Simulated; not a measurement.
Species: CH4O3Si, SMILES `O=C(O)[SiH2]O` (charge 0, multiplicity 1).

Q: Give a relaxed geometry from CAM-B3LYP-D3(BJ)/def2-TZVPD.

A: This is not unique; one that fits is the end point of this relaxation (other conformers can exist; outside a Z-matrix the atoms follow the SMILES, hydrogens last).
Z-matrix (Å, degrees):
```
C
O 1 1.2002
O 1 1.3516 2 122.09
H 3 0.9723 1 107.94 2 -0.10
Si 1 1.9169 2 123.67 3 178.26
O 5 1.6352 1 111.05 2 166.62
H 6 0.9596 5 119.70 1 38.27
H 5 1.4686 6 108.10 7 156.69
H 5 1.4764 8 111.14 6 -124.60
```
